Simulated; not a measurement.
Reactions of C₂H₈BGa, SMILES `CB[CH2][GaH2]`.

Calculated with an electronic-structure code (gas phase, PBE0-D4/def2-TZVP geometries, no zero-point term in ΔE). CCSD(T)/CBS is the MP2 limit (def2-TZVPP, def2-QZVPP) plus CCSD(T) − MP2 in def2-TZVPP, frozen cores. This one scheme is used for every species. Functionals use def2-TZVPP. No spin–orbit coupling; open shells (•) take unrestricted orbitals. def2 core potentials past Kr. For Ga, Sn outer-core shells are correlated without core-valence functions, which leaves a few kJ/mol of doubt a bond. Scalar relativity is left out up to krypton. One conformer a species, not always the lowest. Close contacts that the SMILES don't draw, and that count in the energies: Ga···O 2.21 Å in `OB[NH][GaH2]`.

| reaction | CCSD(T)/CBS(def2) (kJ/mol) |
| --- | --- |
| `CB[CH2][GaH2]` + `NBO` → `OB[NH][GaH2]` + `CBC` | -19 |
| `CB[CH2][GaH2]` + `C[Si](O)(O)F` → `CO[Si](C)(O)F` + `B[CH2][GaH2]` | 106 |
| `CB[CH2][GaH2]` → `[CH2]BC`• + `[GaH2]`• | 342 |
| `CB[CH2][GaH2]` + `[SiH3][SiH2]Cl` → `CB[SiH2][SiH2]Cl` + `[CH3][GaH2]` | ? |
| `CB[CH2][GaH2]` + H₂O → `CBO` + `[CH3][GaH2]` | -105 |
| `CB[CH2][GaH2]` → `C[BH][GaH2]` + `[CH2]` (triplet) | 523 |
| `CB[CH2][GaH2]` + `[BH]1[NH][SnH2]1` → `[CH3][SnH]1[BH][NH]1` + `B[CH2][GaH2]` | 16 |
| `CB[CH2][GaH2]` + `N[SiH](O)F` → `CBO[SiH](N)F` + `[CH3][GaH2]` | ? |
| `CB[CH2][GaH2]` + `C=CNCF` → `C=C[NH][GaH2]` + `CBCCF` | -41 |
| `CB[CH2][GaH2]` + H–F → `CBCF` + `[GaH3]` | ? |

(1) Fill in the missing values. (Best estimate.)

Largest T1 diagnostic: 0.016, for `[BH]1[NH][SnH2]1`.

Answers

(1) The program gave: `CB[CH2][GaH2]` + `[SiH3][SiH2]Cl` → `CB[SiH2][SiH2]Cl` + `[CH3][GaH2]`: +46.9 kJ/mol; `CB[CH2][GaH2]` + `N[SiH](O)F` → `CBO[SiH](N)F` + `[CH3][GaH2]`: -100.4 kJ/mol; `CB[CH2][GaH2]` + H–F → `CBCF` + `[GaH3]`: +131.6 kJ/mol.

Wall-clock times of runs on species here (2 to 13 atoms): PBE0-D4/def2-TZVPP single point (26 runs), 0.15 to 6.5 s each on 2 to 4 threads, plus one NVIDIA H100 GPU for 2 of the runs; PBE0-D4/def2-TZVP vibrational analysis (19 runs), 0.8 s to 2.4 min each on 2 to 4 threads, plus one NVIDIA H100 GPU for one of the runs. They ran on various AMD EPYC, Arm Neoverse and Intel Xeon processors (where recorded). Some hosts and some GPUs were shared, so the times are rough. The program was a development build.
